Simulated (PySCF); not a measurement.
Isomers of C4H8SSi, mass 116.012 u with the commonest isotopes. Theory: PBE0/def2-SVPD in PySCF (dipole) on a GFN2-xTB geometry, gas phase. One conformer each, none proved a minimum here; rigid rotors.

Problem. Order these by out-of-plane moment Σ m c² = (Ia + Ib − Ic)/2, smallest first.
A. `[CH:1]#[C:2][SiH2:3][S:4][CH2:5][CH3:6]` with C2–Si3–S4–C5 46°, Si3–S4–C5–C6 74°
B. `[CH3:1][CH2:2][C:3]#[C:4][SiH2:5][SH:6]` with C4–Si5–S6–H -54°
C. `[CH2:1]=[CH:2][C@@H:3]1[CH2:4][Si@H:5]1[SH:6]` with C1–C2–C3–C4 -151°, C4–Si5–S6–H 47°

Solution. B (7.31 u·Å²), C (28.28 u·Å²), A (45.09 u·Å²).

Problem. Order these by rotational constant C, smallest first.
A. `[CH:1]#[C:2][SiH2:3][S:4][CH2:5][CH3:6]` with C2–Si3–S4–C5 46°, Si3–S4–C5–C6 74°
B. `[CH2:1]=[CH:2][C@@H:3]1[CH2:4][Si@H:5]1[SH:6]` with C1–C2–C3–C4 -151°, C4–Si5–S6–H 47°
C. `[CH3:1][CH2:2][C:3]#[C:4][SiH2:5][SH:6]` with C4–Si5–S6–H -54°

Solution. C (742.1 MHz), B (1012 MHz), A (1270 MHz).

Problem. Order these by dipole moment, largest first.
A. `[CH:1]#[C:2][SiH2:3][S:4][CH2:5][CH3:6]` with C2–Si3–S4–C5 46°, Si3–S4–C5–C6 74°
B. `[CH3:1][CH2:2][C:3]#[C:4][SiH2:5][SH:6]` with C4–Si5–S6–H -54°
C. `[CH2:1]=[CH:2][C@@H:3]1[CH2:4][Si@H:5]1[SH:6]` with C1–C2–C3–C4 -151°, C4–Si5–S6–H 47°

Solution. B (2.67 D), A (1.90 D), C (0.71 D).

```
             SMILES  point group  Ia (u·Å²)  Ib (u·Å²)  Ic (u·Å²)      κ  μa (D)  μb (D)  μc (D)
C=C[C@@H]1C[Si@H]1S           C1      93.24     462.74     499.43  -0.96    0.46    0.41    0.34
       C#C[SiH2]SCC           C1     172.36     315.85     398.03  -0.60    0.47    1.79    0.40
       CCC#C[SiH2]S            –     108.60     587.08     681.06  -0.94    2.58    0.44    0.54
```

Time and hardware: 3 timed runs behind this (TDDFT PBE0/def2-SVPD; inputs of 14 atoms) took 21 to 33 s of wall time each, on one thread of Arm Neoverse V2. The hosts were shared with other jobs, which can slow a run.
